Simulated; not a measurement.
System: C$_{5}$H$_{7}$Si, net charge 0, doublet state. It need not be the lowest isomer of its formula. 
Structure (B3LYP-D3(BJ)/def2-TZVP minimum search):
```
C
C 1 1.3602
H 2 1.0805 1 126.17
C 1 1.4770 2 107.44 3 -179.70
C 4 1.3413 1 110.06 2 -0.66
H 5 1.0799 4 126.64 1 -179.27
H 4 1.0811 5 125.97 6 0.16
C 2 1.4984 3 123.62 1 179.63
H 8 1.0971 2 111.88 3 -59.35
H 8 1.0975 9 105.81 2 -122.13
Si 1 1.8386 2 126.35 3 -3.45
H 11 1.4840 1 111.68 2 21.97
H 11 1.4846 12 111.62 1 -126.67
```
Charge 0, spin multiplicity 2.

Wanted: atomisation energy (electronic, to ground-state atoms), in kcal/mol. Correlated levels leave the core frozen unless marked. UHF or UKS for open shells. Spin-orbit coupling is left out. Non-relativistic. The coupled-cluster limit lacks core correlation, which all-electron functionals hold. CBS marks a two-point X^-3 extrapolation of the correlation energy; Hartree-Fock from the larger set.

```
level                           program  atomisation energy (kcal/mol)
-----------------------  --------------  -----------------------------
HF/cc-pV(T+d)Z                  unnamed                          970.1
PBE-D4/def2-TZVPD       unnamed + dftd4                         1335.9
PBE0-D4/def2-TZVPD      unnamed + dftd4                         1314.9
BHLYP-D3(BJ)/def2-TZVPD  unnamed + dftd3                         1265.1
```

### Question
What does CCSD(T)/CBS(cc-pV(T+d)Z,cc-pV(Q+d)Z) give?

### Answer
1293.5 kcal/mol, so BHLYP-D3(BJ)/def2-TZVPD differs from it by -28.4 kcal/mol.
